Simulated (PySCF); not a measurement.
Computed with TPSSh-D3(BJ)/def2-TZVP // TPSS-D3(BJ)/def2-SVP (PySCF). Isolated molecules, 0 K electronic values unless said otherwise. One relaxed conformer stands for a flexible species; it need not be the lowest. 

Reference species: [Pt(CO)3(H2O)] (neutral, multiplicity 1).

| Item | Result |
|---|---|
| LUMO | -3.16 eV |
| HOMO | -7.05 eV |
| HOMO–LUMO gap | 3.88 eV |

Changed species: [Pt(CO)4] (L = CO; the reference has L = H2O).

Give the shifts of the LUMO, HOMO and HOMO–LUMO gap.

the LUMO rises by 1.48 eV, to -1.68 eV; the HOMO decreases by 0.10 eV, to -7.15 eV; the HOMO–LUMO gap rises by 1.59 eV, to 5.47 eV.
